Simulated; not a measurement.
Reactions of `[OH][Al]([Cl])[Cl]`.

Computed with an electronic-structure code on PBE0-D4/def2-TZVP structures; ΔE is electronic, products minus reactants. CCSD(T)/CBS adds triple-zeta CCSD(T) − MP2 to the extrapolated MP2 energy (def2 sets, frozen cores). This one scheme is used for every species, atoms too. DFT in def2-TZVPP. No spin–orbit coupling; open shells (•) take unrestricted orbitals. Spin–orbit coupling would lower the free atoms: a little for Al, Cl, O. def2 core potentials past Kr. For Br, Hf, Se, Sn outer-core shells are correlated without core-valence functions, so the limit isn't a true one: a few kJ/mol of doubt a bond, and 10 to 20 or more in all where bonds break to atoms. Scalar relativity is left out up to krypton. One conformer a species, not always the lowest.

```csv
reaction,CCSD/CBS(def2) (eV),MP2/CBS(def2) (eV),r2SCAN-D4 (eV),PBE-D4 (eV),CCSD(T)/CBS(def2) (eV)
`[OH][Al]([Cl])[Cl]` + H₂Se → `[Cl][Al]([Cl])[SeH]` + H₂O,0.13,0.07,0.17,0.08,0.11
`[OH][Al]([Cl])[Cl]` → Al• + 2 Cl• + H• + O•,18.41,19.62,18.79,18.72,18.76
`[OH][Al]([Cl])[Cl]` + CH₃SH → `C[S][Al]([Cl])[Cl]` + H₂O,0.28,0.21,0.27,0.17,0.24
`[OH][Al]([Cl])[Cl]` + `F[CH2][SnH3]` → `[OH][Al]([F])[Cl]` + `Cl[CH2][SnH3]`,-0.65,-0.75,-0.54,-0.52,-0.66
`[OH][Al]([Cl])[Cl]` + silanol → `[OH][Al]([Cl])[O][SiH3]` + HCl,-0.01,0.03,0.04,0.08,0.00
`[OH][Al]([Cl])[Cl]` + `CCB(S)Cl` → `[OH][Al]([SH])[Cl]` + `CCB(Cl)Cl`,0.35,0.36,0.33,0.31,0.35
`[OH][Al]([Cl])[Cl]` + H₂S → `[OH][Al]([SH])[Cl]` + HCl,0.48,0.46,0.46,0.40,0.46
`[OH][Al]([Cl])[Cl]` + `CC[N](C)[Hf]([OH])([OH])[F]` → `CC[N](C)[Al]([Cl])[Cl]` + `[OH][Hf]([OH])([OH])[F]`,-0.27,-0.25,-0.25,-0.25,-0.25
`[OH][Al]([Cl])[Cl]` + `C=CCCF` → `C=C[CH2][Al]([Cl])[Cl]` + `OCF`,1.61,1.55,1.39,1.29,1.55
`[OH][Al]([Cl])[Cl]` + HBr → `[OH][Al]([Cl])[Br]` + HCl,-0.01,-0.02,0.02,0.00,-0.01
```

Largest T1 diagnostic: 0.018, for Al•.

Wall times of runs on species here (2 to 18 atoms): PBE-D4/def2-TZVPP single point (24 runs), 0.2 to 15 s each on 2 to 4 threads, plus one NVIDIA H100 GPU for 2 of the runs; PBE0-D4/def2-TZVP vibrational analysis (22 runs), 0.8 s to 5 min each on 2 to 4 threads. They ran on various AMD EPYC, Arm Neoverse and Intel Xeon processors (where recorded). Some hosts and some GPUs were shared, and the program was a development build.
